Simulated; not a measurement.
Relative stability

The two ends of one reaction step of C₅H₁₂BN, singlet (PBE0-D4/def2-TZVP).

A:

```csv
atom,x (Å),y (Å),z (Å)
B1,-0.9861,0.0114,0.6208
C2,-1.1597,-1.1432,-0.4300
C3,-1.9467,1.2464,0.5708
C4,0.0885,-0.0816,1.7626
N5,1.0456,1.7386,-1.3403
C6,1.6805,0.7812,-1.3690
C7,2.4754,-0.4287,-1.4008
H8,-0.2960,-1.8033,-0.5435
H9,-1.9882,-1.7727,-0.0727
H10,-1.4727,-0.7791,-1.4127
H11,-2.9161,1.0444,0.1079
H12,-1.4412,1.9791,-0.0754
H13,-2.0984,1.7391,1.5347
H14,0.8842,-0.8127,1.5986
H15,0.5326,0.8910,1.9941
H16,-0.4377,-0.3872,2.6786
H17,1.9780,-1.1848,-2.0099
H18,2.5992,-0.8170,-0.3888
H19,3.4590,-0.2212,-1.8247
```

B:

B1  (-0.512, 0.803, 0.904)
C2  (-0.102, -2.135, -1.206)
C3  (-1.606, 1.865, 0.478)
C4  (-0.027, 0.700, 2.408)
N5  (0.020, -0.034, -0.037)
C6  (0.506, -0.795, -0.894)
C7  (1.735, -0.430, -1.680)
H8  (0.627, -2.932, -1.032)
H9  (-0.983, -2.312, -0.592)
H10  (-0.381, -2.188, -2.263)
H11  (-1.856, 1.839, -0.584)
H12  (-1.268, 2.878, 0.723)
H13  (-2.528, 1.710, 1.049)
H14  (0.729, -0.070, 2.575)
H15  (0.384, 1.659, 2.741)
H16  (-0.877, 0.492, 3.067)
H17  (1.515, -0.429, -2.751)
H18  (2.522, -1.173, -1.520)
H19  (2.102, 0.552, -1.387)
(Å)

Basis: def2-TZVPP; cores frozen in the correlated methods. B3LYP uses VWN-RPA correlation.

Problem. Which structure is lower at CCSD(T), and by how much? (An estimate is asked for; the value comes from the calculation.)

Solution. Computed: B, by 1.021 eV (electronic energy, against the other). By their contacts, A is a complex of C₃H₉B ([CH3][B]([CH3])[CH3]) + C₂H₃N (CC#N) and B is C₅H₁₂BN ([CH3][B]([CH3])[N][C]([CH3])[CH3]).

All methods give the same order:

```csv
method,E(B) − E(A) (eV)
SPW92,-1.846
PBE-D4,-1.359
BLYP-D4,-1.156
r2SCAN-D4,-1.284
B97M-V,-1.171
PBE0-D4,-1.368
B3LYP-D4,-1.188
r2SCAN0-D4,-1.311
BHLYP-D4,-1.179
CAM-B3LYP-D4,-1.220
wB97X-V,-1.151
wB97M-V,-1.113
B2PLYP,-1.076
PBE-QIDH,-1.255
RPA on PBE,-0.938
HF,-0.816
MP2,-0.998
CCSD,-0.988
CCSD(T),-1.021
```

The T1 diagnostic stays at or below 0.013.

Labels in which every atom is bracketed show which atoms are joined, not bond orders.

For scale, one of the runs: CCSD(T)/def2-TZVPP, 385 basis functions, launched by `dft run in.yaml --threads 4 --pin off --events-out ev --progress --plain --max-ram 46080MiB --backend cuda --devices 0, --max-vram 37GiB`. Hardware: 4 CPU threads of an AMD EPYC 7R13 and a share of one NVIDIA H100, shared host. Wall time 21 s; peak host memory 1.6 GiB.
